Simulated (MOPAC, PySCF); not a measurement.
CH₈Si₃, SMILES `[SiH2]=C([SiH3])[SiH3]`, neutral singlet in the gas phase. 

Cartesian coordinates (Å):
SMILES: [SiH2]=C([SiH3])[SiH3]
```xyz
12

Si    -0.1633     1.8729     0.0234
C     -0.0154     0.1774     0.0020
Si     1.4722    -0.6160     0.7491
Si    -1.3454    -0.8428    -0.7666
H     -1.3215     2.5923    -0.5547
H      0.8564     2.7676     0.6174
H      2.2215    -1.4089    -0.2646
H      2.3873     0.4181     1.3080
H      1.0877    -1.5472     1.8459
H     -1.9400    -1.7807     0.2257
H     -2.4292     0.0306    -1.2973
H     -0.8102    -1.6634    -1.8882
```
Charge 0, spin multiplicity 1.

All levels are single points at this geometry (PBE0-D3(BJ)/def2-TZVP); Pople sets use spherical d functions. Orbital energies aren't observables, and empty levels follow the basis.

```tsv
level	HOMO (eV)	LUMO (eV)	gap (eV)	dipole (D)	vertical IE, Delta-SCF (eV)
PBE0-D3(BJ)/def2-TZVP in PySCF	-7.11	-1.96	5.15	2.10	–
B3LYP/3-21G in PySCF	-6.73	-1.67	5.06	1.39	–
B3LYP/LANL2DZ in PySCF	-6.77	-1.83	4.94	1.37	–
BP86/6-31G* in PySCF	-6.11	-2.57	3.54	1.60	–
M06-2X/6-31G* in PySCF	-7.94	-0.88	7.06	1.92	–
HF/STO-3G in PySCF	-5.75	6.95	12.70	1.70	–
AM1 in MOPAC	-9.19	-0.91	8.28	0.99	–
PM6 in MOPAC	-8.71	-0.95	7.76	4.37	–
PM7 in MOPAC	-9.44	-1.11	8.32	0.86	–
```
